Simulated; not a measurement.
Reactions of C2H5ClOSi (`O[SiH2]C=CCl`).

Program: an electronic-structure code. Geometries: PBE0-D4/def2-TZVP. ΔE: electronic, gas phase. CCSD(T)/CBS adds triple-zeta CCSD(T) − MP2 to the extrapolated MP2 energy (def2 sets, frozen cores). This one scheme is used for every species. Double bonds are as drawn, so ΔE can hold a change between cis and trans. DFT in def2-TZVPP. B3LYP here is the variant with VWN-RPA as its local correlation; programs differ in this. For Ge, Se outer-core shells are correlated without core-valence functions, which leaves a few kJ/mol of doubt a bond. Scalar relativity is left out up to krypton. One conformer a species, not always the lowest.

| reaction | B3LYP-D4 (kJ/mol) | ωB97M-V (kJ/mol) | CCSD(T)/CBS(def2) (kJ/mol) |
| --- | --- | --- | --- |
| `O[SiH2]/C=C/Cl` + `C[NH][GeH3]` → `C[N]([GeH3])[SiH2]O` + `C=CCl` | -67 | -68 | -69 |
| `O[SiH2]/C=C/Cl` + `CC(=N)O` → `CC(=N)O[SiH2]O` + `C=CCl` | -104 | -105 | -105 |
| `O[SiH2]/C=C/Cl` → `C=CCl` + `O[SiH]` | 188 | 187 | 194 |
| `O[SiH2]/C=C/Cl` → `Cl[SiH]1CCO1` | -111 | -129 | -120 |
| `O[SiH2]/C=C/Cl` + H₂O → `O/C=C\Cl` + `O[SiH3]` | 60 | 62 | 72 |
| `O[SiH2]/C=C/Cl` + H₂Se → `O[SiH2]/C=C/[SeH]` + HCl | -16 | -13 | -19 |
| `O[SiH2]/C=C/Cl` + `S[SiH2]Cl` → `O[SiH2][SiH](S)Cl` + `C=CCl` | 9 | 16 | 13 |
| `O[SiH2]/C=C/Cl` + H₂O → `O/C=C/[SiH2]O` + HCl | -6 | -8 | 1 |
| `O[SiH2]/C=C/Cl` + `[NH2][AlH2]` → `O[SiH2][NH][AlH2]` + `C=CCl` | -60 | -61 | -63 |
| `O[SiH2]/C=C/Cl` + H₂ → `[SiH3]/C=C/Cl` + H₂O | 72 | 73 | 69 |

Largest T1 diagnostic: 0.016, for `O[SiH]`.

Wall times of runs on species here (2 to 14 atoms): PBE0-D4/def2-TZVPP single point (21 runs), 0.05 to 7 s each on 2 to 4 threads, plus one NVIDIA H100 GPU for 2 of the runs; PBE0-D4/def2-TZVP vibrational analysis (14 runs), 0.15 s to 2.8 min each on 2 to 4 threads. They ran on various AMD EPYC, Arm Neoverse and Intel Xeon processors (where recorded). Some hosts and some GPUs were shared with other jobs. The program was a development build.
